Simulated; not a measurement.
Reactions of `BNC(=O)S`.

Program: an electronic-structure code. Geometries: PBE0-D4/def2-TZVP. ΔE: electronic, gas phase. CBS: MP2 limit from def2 TZ/QZ plus the TZ coupled-cluster correction, frozen cores. This one scheme is used for every species, atoms too. Functionals use def2-TZVPP. B3LYP here is the variant with VWN-RPA as its local correlation; programs differ in this. No spin–orbit coupling; open shells (•) take unrestricted orbitals. Spin–orbit coupling would lower the free atoms: a little for B, C, O, S. Bonds to Br, Ge, Se are less sure, by a few kJ/mol each and by 10 to 20 or more in all where they break to atoms, as the def2 sets lack core-valence functions. Scalar relativity is left out up to krypton. One conformer a species, not always the lowest.

```csv
reaction,MP2/CBS(def2) (eV),B3LYP-D4 (eV)
`BNC(=O)S` + `N=C(O)[SiH3]` → `B/N=C(/O)[SiH3]` + `NC(=O)S`,0.17,0.07
`BNC(=O)S` + `[GeH3][Br]` → `[BH2][GeH2][Br]` + `NC(=O)S`,1.41,1.42
`BNC(=O)S` + CH₄ → `BNC(C)=O` + H₂S,0.12,0.15
`BNC(=O)S` + `O[SiH2][GeH2][F]` → `BO[SiH2][GeH2][F]` + `NC(=O)S`,-0.07,-0.11
`BNC(=O)S` + `BC[SiH3]` → `BC(B)[SiH3]` + `NC(=O)S`,0.92,1.01
`BNC(=O)S` + `OCS` → `BSCO` + `NC(=O)S`,0.12,0.13
`BNC(=O)S` + `BC[SiH3]` → `BCB` + `O=C(S)N[SiH3]`,0.70,0.74
`BNC(=O)S` + `CCNC` → `BN(C)CC` + `NC(=O)S`,-0.33,-0.30
`BNC(=O)S` + `O=C[SeH]` → `O=C[Se]C(=O)S` + `BN`,0.13,0.19
`BNC(=O)S` → B• + C• + 4 H• + N• + O• + S•,36.91,36.27
```

Give the CCSD(T)/CBS values in the same order. (Estimate.)

Computed: 0.20, 1.38, 0.06, -0.07, 0.95, 0.14, 0.71, -0.31, 0.19, 35.90 eV.

Largest T1 diagnostic: 0.017, for `O=C[Se]C(=O)S`.

Wall times of runs on species here (3 to 15 atoms): PBE0-D4/def2-TZVPP single point (22 runs), 0.25 to 10 s each; B3LYP-D4/def2-TZVPP single point (22 runs), 0.25 to 17 s each; CCSD(T)/def2-TZVPP single point (22 runs), 0.3 s to 14 min each; PBE0-D4/def2-TZVP vibrational analysis (18 runs), 1.7 s to 17 min each. They ran on 2 to 4 threads of various AMD EPYC, Arm Neoverse and Intel Xeon processors (where recorded). Some hosts were shared with other jobs. The program was a development build.
